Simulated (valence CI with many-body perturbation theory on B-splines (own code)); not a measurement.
**Level structure of Hs XXVIII**

Computed by valence CI with perturbative core correlation (CI+MBPT): three valence electrons over a frozen Dirac-Fock core [Xe] 4f14 5d10, radial functions for each j: 7 s, 7 p, 7 d, 7 f, 4 g, 2 h, with the one-electron correlation potential Σ1 (screened to all orders), the two-electron term Σ2, the three-electron term Σ3, Breit, model QED; selected single and double excitations, second order for the rest, scaled by the run's own slope (own B-spline code, finite nucleus).

No measured spectrum was set against this ion. As an estimate, large intervals hold to a few tenths of a per cent, small ones and those within an open d or f shell to about a per cent. Excitations out of the core, of the other parity, are not computed and may begin above about 146 eV (a cautious bound); beyond it only levels of the ground parity were kept, without lifetimes. The start configuration was taken from a lighter ion of the sequence.

Levels 181 to 189 of 189, with energies above the lowest level, (5f5/2^3) J=9/2. "Leading %" is the weight of the configuration and term that name the level; weights of strongly mixed levels are sums over their largest components and can fall short. In the jj column 3d3/2^4 stands for four electrons in 3d with j = 3/2.

| No. | Configuration | Term | J | E (cm⁻¹) | Leading % | Leading jj | Second component | g |
| --- | --- | --- | --- | --- | --- | --- | --- | --- |
| 181 | 5f 6p2 | 2F° | 5/2 | 1386300 | 50 | 5f7/2 6p1/2 6p3/2 (98 %) | 28 % 5f 6p2 2D° | 0.984 |
| 182 | 5f 6s 6d | 4H° | 7/2 | 1488200 | 80 | 5f5/2 6s 6d3/2 (100 %) | 14 % 5f 6s 6d 2G° | 0.717 |
| 183 | 5f 6s 6d | 4G° | 5/2 | 1488500 | 68 | 5f5/2 6s 6d3/2 (98 %) | 16 % 5f 6s 6d 2F° | 0.697 |
| 184 | 5f 6s 6d | 4F° | 3/2 | 1490500 | 64 | 5f5/2 6s 6d3/2 (97 %) | 27 % 5f 6s 6d 2D° | 0.574 |
| 185 | 5f 6s 6d | 2D° | 5/2 | 1498600 | 29 | 5f5/2 6s 6d3/2 (96 %) | 28 % 5f 6s 6d 4F° | 1.034 |
| 186 | 5f 6s 6d | 4G° | 7/2 | 1500500 | 43 | 5f5/2 6s 6d3/2 (94 %) | 24 % 5f 6s 6d 2G° | 1.003 |
| 187 | 5f 6s 6d | 4H° | 9/2 | 1501200 | 46 | 5f5/2 6s 6d3/2 (94 %) | 22 % 5f 6s 6d 2H° | 0.991 |
| 188 | 5f 6s 6d | 4D° | 1/2 | 1513500 | 60 | 5f5/2 6s 6d3/2 (93 %) | 32 % 5f 6s 6d 2P° | 0.385 |
| 189 | 5f 6s 6d | 2P° | 3/2 | 1515700 | 32 | 5f5/2 6s 6d3/2 (95 %) | 31 % 5f 6s 6d 4D° | 1.270 |

The run behind this took 3.3 min on one thread of Arm Neoverse N1. The host was shared with other jobs.
